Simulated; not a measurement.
The same substitution along the group O, S, Se.

Gas-phase electronic energies from the program, PBE0-D4/def2-TZVP geometries. CCSD(T)/CBS adds triple-zeta CCSD(T) − MP2 to the extrapolated MP2 energy (def2 sets, frozen cores). This one scheme is used for every species. DFT in def2-TZVPP. For Se outer-core shells are correlated without core-valence functions, which leaves a few kJ/mol of doubt a bond. Scalar relativity is left out up to krypton. Each species was taken in one conformer, which may not be the lowest. Close contacts that the SMILES don't draw, and that count in the energies: S···B 2.15 Å in `CBCS`; Se···B 2.35 Å in `CBC[SeH]`.

```
                               reaction  RPA@PBE/def2-TZVPP (eV)  CCSD(T)/CBS(def2) (eV)
        `CBCO` + `C=N` → `C=NCO` + `BC`                     0.31                    0.36
        `CBCS` + `C=N` → `C=NCS` + `BC`                     0.80                    0.82
`CBC[SeH]` + `C=N` → `C=NC[SeH]` + `BC`                     0.92                    0.93
```

Largest T1 diagnostic: 0.012, for `C=N`.

Wall times of runs on species here (5 to 11 atoms): PBE0-D4/def2-TZVPP single point (8 runs), 0.8 to 6.5 s each; PBE0-D4/def2-TZVP vibrational analysis (8 runs), 11 s to 3.7 min each. They ran on 2 to 4 threads of Arm Neoverse V1 or Arm Neoverse V2 (where recorded). Some hosts were shared, and the program was a development build.
